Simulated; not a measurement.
Results of a calculation; reference values are marked as such.
Kinetic energies: the exact non-interacting value of the Kohn-Sham orbitals and orbital-free approximations, in hartree. Species: Sb3+ [Kr] 4d10 5s2; Fe3+ [Ar] 3d5; C2+ [He] 2s2; Zr17+ [Ar] 3d5; Rg [Rn] 5f14 6d10 7s1. Code: a radial shooting solver on a logarithmic mesh with Libxc functionals. Model: non-relativistic Kohn-Sham, exchange-only PBE, spin-polarised, spherical densities, point nucleus. Every spin shell is full or empty, so the densities are truly spherical. Functionals are evaluated on that one density, not self-consistently.

functional	Sb3+	Fe3+	C2+	Zr17+	Rg
exact	6310.98	1260.36	36.3654	3396.03	40074.2
Thomas-Fermi	5978.9	1177.8	32.548	3192.4	38414
TF + vW	8585.9	1835.4	65.516	4797.2	51114
TF + vW/9	6268.6	1250.9	36.211	3370.7	39825
TF + vW/5	6500.3	1309.3	39.142	3513.3	40954
LC94	6315.5	1260.3	36.218	3395.6	40091
revAPBEK	6330.0	1264.9	36.514	3405.7	40142
Perdew 92	6269.2	1251.0	36.218	3371.0	39828
LKT	7513.8	1577.4	55.192	4157.5	45716
PG1	7255.7	1513.2	52.539	4000.9	44458
DePristo-Kress	6305.1	1259.4	35.711	3392.2	39995

Timing: 5 timed runs behind this took 0.07 to 0.32 s of wall time each (median 0.14 s), on one thread (processor not recorded).
